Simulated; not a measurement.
Reactions of CH6FNSi2 (`FC1([SiH3])N[SiH2]1`).

Program: an electronic-structure code. Geometries: PBE0-D4/def2-TZVP. ΔE: electronic, gas phase. CCSD(T)/CBS is the MP2 limit (def2-TZVPP, def2-QZVPP) plus CCSD(T) − MP2 in def2-TZVPP, frozen cores. This one scheme is used for every species. Functionals use def2-TZVPP. For Se outer-core shells are correlated without core-valence functions, which leaves a few kJ/mol of doubt a bond. Scalar relativity is left out up to krypton. One conformer a species, not always the lowest.

```json
{"reaction": "`FC1([SiH3])N[SiH2]1` + `C=C[Si](N)(O)F` → `C=C[Si](N)(F)O[SiH3]` + `FC1N[SiH2]1`", "r2SCAN-D4 (kJ/mol)": "-107", "CCSD/CBS(def2) (kJ/mol)": "-116", "CCSD(T)/CBS(def2) (kJ/mol)": "-111"}
{"reaction": "`FC1([SiH3])N[SiH2]1` + `O[Si](O)(O)F` → `O[Si](O)(F)O[SiH3]` + `FC1N[SiH2]1`", "r2SCAN-D4 (kJ/mol)": "-108", "CCSD/CBS(def2) (kJ/mol)": "-117", "CCSD(T)/CBS(def2) (kJ/mol)": "-112"}
{"reaction": "`FC1([SiH3])N[SiH2]1` + `O[SiH2]F` → `F[SiH2]O[SiH3]` + `FC1N[SiH2]1`", "r2SCAN-D4 (kJ/mol)": "-106", "CCSD/CBS(def2) (kJ/mol)": "-116", "CCSD(T)/CBS(def2) (kJ/mol)": "-110"}
{"reaction": "`FC1([SiH3])N[SiH2]1` + `NC[SeH]` → `NC[Se][SiH3]` + `FC1N[SiH2]1`", "r2SCAN-D4 (kJ/mol)": "-78", "CCSD/CBS(def2) (kJ/mol)": "-78", "CCSD(T)/CBS(def2) (kJ/mol)": "-78"}
{"reaction": "`FC1([SiH3])N[SiH2]1` + H–F → `FC1(F)N[SiH2]1` + SiH₄", "r2SCAN-D4 (kJ/mol)": "25", "CCSD/CBS(def2) (kJ/mol)": "40", "CCSD(T)/CBS(def2) (kJ/mol)": "44"}
{"reaction": "`FC1([SiH3])N[SiH2]1` + `C=C[SiH3]` → `C=C[SiH2][SiH3]` + `FC1N[SiH2]1`", "r2SCAN-D4 (kJ/mol)": "-13", "CCSD/CBS(def2) (kJ/mol)": "-10", "CCSD(T)/CBS(def2) (kJ/mol)": "-9"}
{"reaction": "`FC1([SiH3])N[SiH2]1` + `O[SiH2][O][AlH2]` → `O[SiH]([SiH3])[O][AlH2]` + `FC1N[SiH2]1`", "r2SCAN-D4 (kJ/mol)": "-2", "CCSD/CBS(def2) (kJ/mol)": "2", "CCSD(T)/CBS(def2) (kJ/mol)": "3"}
```

Largest T1 diagnostic: 0.014, for `FC1([SiH3])N[SiH2]1`.

Wall-clock times of runs on species here (2 to 15 atoms): PBE0-D4/def2-TZVPP single point (17 runs), 0.15 to 4.7 s each on 2 to 4 threads, plus one NVIDIA H100 GPU for one of the runs; PBE0-D4/def2-TZVP vibrational analysis (15 runs), 1.2 s to 3.8 min each on 2 to 4 threads. They ran on various AMD EPYC and Arm Neoverse processors (where recorded). Some hosts and some GPUs were shared with other jobs. The program was a development build.
